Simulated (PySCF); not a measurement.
Here is a job for PySCF, on a trichlorotrisilane with one Si-H bond (Si2-H11) stretched to about 2.4 times its normal length.
```python
from pyscf import gto, scf, mcscf, mp
import numpy

mol = gto.M(
    atom='''
Si   -3.19363363    0.03853609    0.33050051
Si   -1.29780634   -1.27122896    0.02326418
Si    0.67695813   -0.04363139   -0.07282746
Cl    0.63252022    1.27809262   -1.62532646
Cl    2.38805445   -1.11201868   -0.28355259
Cl    0.90962519    1.08022981    1.61357720
H    -3.10664679    0.84498047    1.55017098
H    -3.40500369    0.96139616   -0.78726536
H    -4.40346252   -0.78002528    0.44339436
H    -1.13026003   -2.27164042    1.08901045
H    -1.45974048   -3.19628331   -2.93248918
''',
    basis='sto-3g',
    verbose=4,
)

mf = scf.RHF(mol)
mf.kernel()
mc = mcscf.CASSCF(mf, 6, 6)
mc.fix_spin_(ss=0.0)
noons, natorbs = mcscf.addons.make_natural_orbitals(mp.MP2(mf).run())
mc.kernel(natorbs)
occ = numpy.linalg.eigvalsh(mc.fcisolver.make_rdm1(mc.ci, mc.ncas, mc.nelecas))[::-1]
ss = mc.fcisolver.spin_square(mc.ci, mc.ncas, mc.nelecas)[0]
print('natural occupations', occ.round(4), ' <S^2>', round(ss, 4))
```

Problem. What does this run give for the number of basis functions, SCF-reference Mulliken (on the basis functions themselves) charges in atom order, total energy, SCF-reference dipole moment, SCF-reference HOMO-LUMO gap?

Solution. 
- number of basis functions = 59
- SCF-reference Mulliken (on the basis functions themselves) charges in atom order = Si1 0.50, Si2 0.33, Si3 0.84, Cl4 -0.35, Cl5 -0.33, Cl6 -0.35, H7 -0.14, H8 -0.14, H9 -0.14, H10 -0.12, H11 -0.10
- total energy = -2223.5257 Eh
- SCF-reference dipole moment = 4.48 D
- SCF-reference HOMO-LUMO gap = 5.18 eV

The total energy is CASSCF's. The charges, dipole moment and gap are those of the closed-shell RHF reference, which describes the stretched bond poorly: CASSCF finds two natural orbitals with occupations of 1.13 and 0.87, close to a singlet pair of radicals.
